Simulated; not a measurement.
Ideal-gas functions of CH$_{2}$ClNSi, SMILES `N#C[SiH2]Cl` at 600 K and 1 bar, from a frequency run at PBE0-D4/def2-TZVP.

Molar mass 91.57 g/mol, point group Cs (symmetry number 1), electronic degeneracy 1, moments of inertia 43.508, 210.561, 247.987 u Å². Harmonic wavenumbers (cm⁻¹, unscaled): 126, 250, 355, 559, 607, 623, 719, 860, 940, 2280, 2292, 2338.

Use S(trans) = R[1.5 ln M + 2.5 ln T − 1.1517]; rotational temperatures θ = 24.2544 K / I; S(rot) = R[ln(√π/σ · √(T³/θAθBθC)) + 1.5]; for each mode x = 1.438777 ν̃/T, S = R[x/(eˣ − 1) − ln(1 − e⁻ˣ)] and H = RT x/(eˣ − 1); 1 cm⁻¹ = 0.0119627 kJ/mol; R = 8.31446 J/(mol·K).

Problem. By hand: the entropy, in J/(mol·K).

Solution. Translation 179.7. Rotation: θ = 0.5575, 0.1152, 0.0978 K, giving 118.1. Vibration, mode by mode: 18.30, 12.69, 9.90, 6.47, 5.89, 5.71, 4.74, 3.63, 3.12, 0.23, 0.22, 0.20, in all 71.1. Electronic 0.0. Sum 368.9 J/(mol·K).

Problem. By hand: H − E and G − E in kJ/mol, counted from the electronic energy.

Solution. Zero-point energy ½ × 11949 × 0.0119627 = 71.5; thermal vibration 22.8; translation, rotation and pV give 4 RT = 20.0. H − E = 114.3 kJ/mol, and G − E = 114.3 − 600 × 368.9/1000 = -107.0 kJ/mol.

Vibration gives 19 % of the entropy, 18.3 J/(mol·K) of it from the mode under 150 cm⁻¹: soft modes count most, and the harmonic formula is weakest for them.

Wall times of runs on this molecule (6 atoms): PBE0-D4/def2-TZVP relaxation, 15 s; PBE0-D4/def2-TZVP vibrational analysis, 52 s. They ran on 2 threads (processor not recorded). The program was a development build.
